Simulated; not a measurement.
Reaction (cleavage of the Al–Al bond): `[CH3][Al]([CH3])[AlH][Cl]` + H₂Te → `[CH3][Al]([CH3])[TeH]` + `[AlH2][Cl]`

Isolated molecules relaxed with PBE0-D4/def2-TZVP; ΔE leaves out vibrations. CBS: MP2 limit from def2 TZ/QZ plus the TZ coupled-cluster correction, frozen cores. This one scheme is used for every species. DFT in def2-TZVPP. Elements past krypton have def2 core potentials. For Te outer-core shells are correlated without core-valence functions, which leaves a few kJ/mol of doubt a bond. Each species was taken in one conformer, which may not be the lowest.

| level | ΔE (kJ/mol) |
| --- | --- |
| PBE0-D4 | -119.9 |
| PBE0 | -118.2 |

**Question.** What does CCSD(T)/CBS give? (Best estimate.)

**Answer.** The program gave: -129.3 kJ/mol. The listed levels differ from it by 9.4, 11.1 kJ/mol.

Largest T1 diagnostic among the species: 0.010.

The D4 term adds −3.5 kJ/mol with B3LYP and −1.7 kJ/mol with PBE0; it sums over pairs of atoms, weighted by their polarisabilities, and B3LYP, whose exchange is more repulsive, gets the larger term. From PBE to PBE0 (25 % exact exchange), in def2-TZVPP and without D4, ΔE moves by −5.7 kJ/mol.

B3LYP here is the variant with VWN-RPA as its local correlation; programs differ in this.

CCSD(T)/CBS has its own doubt, a few kJ/mol and more with outer-core shells, so smaller differences from it don't rank the levels.

Wall times of runs on species here (3 to 12 atoms): PBE0-D4/def2-TZVPP single point (4 runs), 0.25 to 7.5 s each; CCSD(T)/def2-TZVPP single point (4 runs), 0.75 s to 5.3 min each. They ran on 2 to 4 threads of Arm Neoverse N1 or Arm Neoverse V1 (where recorded). Some hosts were shared, so the times are rough. The program was a development build.
